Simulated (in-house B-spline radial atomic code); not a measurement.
## Removing one electron from the livermorium ion Lv⁹⁸⁺

Closed shell [Ne] 3s2 3p6. Computed with a B-spline radial code for spherical atoms: Koopmans values of Dirac-Hartree-Fock plus a diagonal self-energy, in second order or with its direct term screened (direct RPA, with the hole-particle interaction, or full time-dependent Hartree-Fock), linearised in energy; no-pair Dirac-Coulomb Hamiltonian, finite nucleus. Shifts add to the Koopmans value (the ΔSCF shift is orbital relaxation alone); the final value takes TDHF screening with Breit and QED.

The configuration is carried over from the isoelectronic series.

Command:
```bash
python run_mb.py task.json out
```
Settings (nuclear radius in fm, box in bohr, cutoff in hartree):
```
basis_form          2
Z                   116
core_configuration  [Ne] 3s2 3p6
rms_radius          6.12259
mass_number         293
speed_of_light      137.036
box_radius          1.598
lmax                7
intervals           54
virtual_cutoff      53824.0
```

Run time, properties included: 10 s on 1 thread of Arm Neoverse N1 (shared host).

Energies in eV:

```tsv
subshell	Koopmans	ΔSCF shift	second order	direct RPA	hole-particle	TDHF	Breit + QED	final
3p3/2	16863.93	-1.144	?	?	?	?	?	?
```

**Question.** What does the self-energy do to 3p3/2?

**Answer.** It shifts the removal energy by 2.295 eV in second order, 1.917 with direct RPA, 2.161 with the hole-particle term and 2.230 with TDHF screening (quasi-particle weight 0.999); Breit and QED add -31.751 eV. The final value is 16834.41 eV.
